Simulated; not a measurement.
Computed with an electronic-structure code on PBE0-D4/def2-TZVP structures; ΔE is electronic, products minus reactants. CBS: MP2 limit from def2 TZ/QZ plus the TZ coupled-cluster correction, frozen cores. This one scheme is used for every species. Each species was taken in one conformer, which may not be the lowest.

Consider the substitution at a C–N bond: `CBC(N)[SiH3]` + HCl → `CBC([SiH3])Cl` + NH₃.

| species | SCS-MP2/def2-TZVPP energy (Eh) |
| --- | --- |
| `CBC(N)[SiH3]` | -450.49570 |
| HCl | -460.30218 |
| `CBC([SiH3])Cl` | -854.34757 |
| NH₃ | -56.45777 |

Problem. Work out ΔE.

Solution. ΔE = (-854.34757) + (-56.45777) − (-450.49570) − (-460.30218) = -0.00746 Eh = -19.6 kJ/mol. CCSD(T)/CBS gives -20.3 kJ/mol.

Largest T1 diagnostic among the species: 0.012.

In def2-TZVPP, CCSD(T) changes the Hartree–Fock value by +5.8 kJ/mol (the triples alone add −0.6 kJ/mol) and MP2 changes it by +3.0 kJ/mol.

Wall times of runs on species here: CCSD(T)/def2-TZVPP single point (4 runs), 0.25 s to 16 min each. They ran on 2 to 4 threads of AMD EPYC 7R13 or Arm Neoverse V2 (where recorded). Some shared hosts; development build.
